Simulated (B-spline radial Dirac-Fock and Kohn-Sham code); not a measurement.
## Subshell cross sections of Lr⁺, photon energy 47.6 eV

System: Lr⁺ in the configuration [Rn] 5f14 7s2.

The run's input, task.json:

```json
{"items": [{
  "Z": 103,
  "q": 1,
  "cfg": [[1, 0, 2], [2, 0, 2], [2, 1, 6], [3, 0, 2], [3, 1, 6], [3, 2, 10], [4, 0, 2], [4, 1, 6], [4, 2, 10], [4, 3, 14], [5, 0, 2], [5, 1, 6], [5, 2, 10], [5, 3, 14], [6, 0, 2], [6, 1, 6], [7, 0, 2]],
  "A": 266,
  "rrms": 5.9465,
  "do": ["binding", "quiet", "photo", "scan"],
  "hv": [47.6, 80, 100, 300, 567.0, 584.0, 6000, 12000, 22800.0, 28200.0, 30000, 36300.0, 84100.0, 100000, 199000.0, 200000]
}]}
```

Run with: `python xray_run.py task.json out`

Model: independent-particle photoionisation in a Dirac-Hartree-Slater potential with a Latter tail, all multipoles, thresholds from Dirac-Fock ΔSCF. Program: an atomic code on a B-spline grid. The asymmetry parameter β is from the dipole term alone. Kinetic energies are from the vacuum level.

The last column is dσ/dΩ = σ/(4π) · [1 − (β/2) P₂(cos θ)] at θ = 0° from the beam of unpolarised light.

```
  subshell  electrons  binding (eV)  kinetic (eV)  σ (kb)      β  dσ/dΩ (kb/sr)
O6 (5f5/2)          6         25.84         21.76    3020   0.96            126
O7 (5f7/2)          8         23.28         24.32    5320   0.72            271
P3 (6p3/2)          4         39.01          8.59    3670   1.90           13.9
   Q1 (7s)          2         13.09         34.51    92.4  -0.58           9.50
```

Branching ratios of the spin-orbit partners (statistical value in brackets): 5f 1.76 (1.33).

At such low photon energies correlation between channels can change these cross sections by tens of per cent.

Values without a named source are computed, but for edge energies of neutral atoms, which are taken from tables.
